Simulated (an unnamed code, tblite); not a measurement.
Removing an electron: trans-NiCl2(NCMe)2 (C4H6Cl2N2Ni). Charge 0, multiplicity 1. Geometry: B3LYP-D4/def2-SVP. The unnamed code, gas phase; energy differences of separate SCF runs; the oxidised species was run as a doublet alone.

```xyz
15

Ni    0.0018    0.0033   -0.0013
Cl    0.2816   -1.9231   -1.0178
N     1.4478   -0.3608    1.0852
C     2.3508   -0.5897    1.7618
C     3.4910   -0.8788    2.6141
H     3.1463   -1.3134    3.5648
H     4.0461    0.0472    2.8272
H     4.1613   -1.5959    2.1165
Cl   -0.2781    1.9296    1.0152
N    -1.4449    0.3662   -1.0873
C    -2.3500    0.5915   -1.7623
C    -3.4927    0.8751   -2.6131
H    -3.1690    1.4485   -3.4949
H    -4.2375    1.4657   -2.0585
H    -3.9546   -0.0654   -2.9495
```

The xTB rows come from tblite.

Q: Estimate orbital energies and vertical ionisation energies at: GFN1-xTB; GFN2-xTB; PBE-D4/def2-TZVP; r2SCAN-D4/def2-TZVP.

A: 
```json
{"level": "GFN1-xTB", "−HOMO (eV)": "11.08", "vertical IE (eV)": "13.55", "−LUMO (eV)": "9.29", "HOMO–LUMO gap (eV)": "1.79"}
{"level": "GFN2-xTB", "−HOMO (eV)": "9.77", "vertical IE (eV)": "12.28", "−LUMO (eV)": "8.35", "HOMO–LUMO gap (eV)": "1.42"}
{"level": "PBE-D4/def2-TZVP", "−HOMO (eV)": "4.66", "vertical IE (eV)": "7.55", "−LUMO (eV)": "3.43", "HOMO–LUMO gap (eV)": "1.23"}
{"level": "r2SCAN-D4/def2-TZVP", "−HOMO (eV)": "4.95", "vertical IE (eV)": "7.62", "−LUMO (eV)": "3.30", "HOMO–LUMO gap (eV)": "1.65"}
```

Run but left out: PBE0-D4/def2-TZVP (singlet: restricted singlet, unstable towards broken spin symmetry).  Raw xTB energy differences between charge states are shifted by several eV; the methods need an empirical correction for them.

Wall times with 15 atoms in the input: PBE-D4/def2-TZVP single point in the unnamed code (2 runs), 3.3 to 9 s each on 4 threads; r2SCAN-D4/def2-TZVP single point in the unnamed code (2 runs), 8 to 20 s each on 4 threads. They ran on Intel Xeon 6975P-C. The times give a sense of scale, and aren't a controlled comparison. The hosts were shared with other jobs. The unnamed code was a development build.
